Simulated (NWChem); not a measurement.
Molecule: CH$_{7}$GaO; SMILES of its parts CO.[GaH3]

```xyz
10

Ga    -0.0059    -0.8815     0.0599
H     -1.1171    -1.0506    -1.0533
H      1.4474    -1.4738    -0.1667
H     -0.4766    -0.6215     1.5581
C     -0.4009     2.2005    -0.0629
O      0.5601     1.1740    -0.3802
H     -0.6524     2.1899     1.0025
H     -1.2903     1.9711    -0.6500
H     -0.0089     3.1790    -0.3567
H      1.3844     1.3386     0.1065
```
Atoms are numbered in this order, from 1.

Level: B3LYP/6-31G* (spherical d) (NWChem), optimised geometry, unscaled harmonic frequencies. 

Q: List the harmonic frequencies with IR intensities, and the thermochemistry.

A: 
| frequency (cm⁻¹) | IR intensity (km/mol) |
|---|---|
| 60 | 0.8 |
| 136 | 2.2 |
| 153 | 0.4 |
| 283 | 36.1 |
| 419 | 39.6 |
| 472 | 19.0 |
| 577 | 110.3 |
| 736 | 185.8 |
| 742 | 162.3 |
| 743 | 123.2 |
| 1036 | 85.0 |
| 1094 | 43.9 |
| 1186 | 0.7 |
| 1378 | 22.0 |
| 1497 | 2.3 |
| 1522 | 9.2 |
| 1530 | 6.7 |
| 1866 | 258.0 |
| 1893 | 204.0 |
| 1906 | 157.9 |
| 3064 | 33.4 |
| 3139 | 24.0 |
| 3186 | 7.6 |
| 3741 | 67.2 |

The zero-point energy comes out as 46.2 kcal/mol and the thermal correction to the enthalpy at 298.15 K (with zero-point energy) comes out as 50.9 kcal/mol. The heat capacity Cv is 20.8 cal/(mol K), the entropy at 298.15 K and 1 atm (symmetry number 1) is 79.2 cal/(mol K) and the dipole moment comes out as 4.31 D.

Rigid rotor and harmonic oscillator; modes under 100 cm⁻¹ make the entropy uncertain.
